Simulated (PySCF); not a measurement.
Telling isomers of C6H9NO2Si apart by NMR

No solvent model, single conformer, non-relativistic, one averaged value for each set of equivalent atoms. Structure optimised with GFN2-xTB; shieldings: GIAO PBE0/pcSseg-1; PySCF 2.14.0 with density-fitted response routines.

References, each an isolated molecule treated in the same way: TMS for ¹H and ¹³C. Where no couplings were computed, multiplicities follow the n + 1 count of equivalent neighbours, and m marks all less simple cases (inequivalent or close neighbours, rings, F or P nearby). Shifts are as computed. Against solution values, carbons near 30 ppm lie about +3 ppm off and those near 130 ppm about +5 ppm. Of 1211 compounds with measured shifts, 218 miss one by over three times the rms of a fit or turn the order of signals round; such compounds aren't used in these exercises.

(1) Tabulate the signals of `C=C(C#N)C[SiH2]C(=O)OC`, `CC(=O)O[SiH2]n1cccc1`, `C=C[C@H](O[SiH2]C#N)C(C)=O`, `O=Cc1coc(CC[SiH3])n1` and their relative energies.

(2) What is the quickest way to tell CC(=O)O[SiH2]n1cccc1 from O=Cc1coc(CC[SiH3])n1?

(3) What is the quickest way to tell CC(=O)O[SiH2]n1cccc1 from C=C[C@H](O[SiH2]C#N)C(C)=O?

(4) What is the quickest way to tell C=C(C#N)C[SiH2]C(=O)OC from C=C[C@H](O[SiH2]C#N)C(C)=O?

Results:

(1) 
| SMILES | carbon types | δC | δH | E rel. (kcal/mol) |
| --- | --- | --- | --- | --- |
| C=C(C#N)C[SiH2]C(=O)OC | 3×C 2×CH2 1×CH3 | 187.5, 137.1, 126.7, 123.6, 52.8, 23.6 | 6.08 (m, 1H), 6.01 (m, 1H), 4.46 (t, 2H), 3.94 (s, 3H), 2.24 (t, 2H) | 64.4 |
| CC(=O)O[SiH2]n1cccc1 | 1×C 4×CH 1×CH3 | 177.1, 124.2, 118.0, 24.0 | 6.81 (m, 2H), 6.66 (m, 2H), 5.68 (s, 2H), 2.31 (s, 3H) | 0.0 |
| C=C[C@H](O[SiH2]C#N)C(C)=O | 2×C 2×CH 1×CH2 1×CH3 | 216.2, 147.2, 127.5, 127.1, 84.2, 25.6 | 5.82 (m, 1H), 5.80 (m, 1H), 5.72 (m, 1H), 5.42 (d, 1H), 4.95 (d, 1H), 4.84 (d, 1H), 2.43 (s, 3H) | 50.6 |
| O=Cc1coc(CC[SiH3])n1 | 2×C 2×CH 2×CH2 | 192.1, 170.1, 149.2, 147.0, 29.8, 10.2 | 10.26 (s, 1H), 8.38 (s, 1H), 3.50 (t, 3H), 3.22 (t, 2H), 1.20 (m, 2H) | 56.5 |

Energies are electronic energies at PBE0/pcSseg-1 on these geometries, without zero-point or thermal terms, each for the one conformer computed, which needn't be the lowest.

(2) Count the carbon signals: 4 against 6. The first has a methyl carbon α to a carbonyl (CH3) at 24.0 ppm, the second an aldehyde carbonyl carbon (CH) at 192.1 ppm. Their most deshielded carbons lie at 177.1 and 192.1 ppm. In the proton spectra the most deshielded non-exchanging signals are 6.81 (m, 2H) and 10.26 (s, 1H).

(3) Count the carbon signals: 4 against 6. The first has a carbonyl carbon (C) at 177.1 ppm, the second a terminal =CH2 carbon at 127.5 ppm. Their most deshielded carbons lie at 177.1 and 216.2 ppm. In the proton spectra the most deshielded non-exchanging signals are 6.81 (m, 2H) and 5.82 (m, 1H).

(4) Both give the same number of carbon signals, but DEPT or the intensities differ. The first has an allylic sp3 CH2 bonded to Si at 23.6 ppm, the second an alkene CH at 147.2 ppm. Their most deshielded carbons lie at 187.5 and 216.2 ppm.

Timing: 4 timed runs behind this (PBE0/pcSseg-1 NMR shielding; inputs of 19 atoms) took 37 s to 1.8 min of wall time each, on one thread of Arm Neoverse N1 or Arm Neoverse V2. The hosts were shared with other jobs.
